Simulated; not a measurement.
def2 core potentials replace the inner electrons of Sn.

Species: adamantane-like cage (HSn)3(isopropylSn)S6 (charge 0, multiplicity 1), formula C$_{3}$H$_{10}$S$_{6}$Sn$_{4}$.

### Question
How many basis functions does frozen-core CCSD(T)/def2-SVP // PBE0-D3(BJ)/def2-SVP use, how many core orbitals are frozen, and how many electrons are correlated?

### Answer
304 basis functions and 49 frozen orbitals, which leaves 114 correlated electrons (filled d shells below the valence shell are correlated). Core time is of the order of hours.
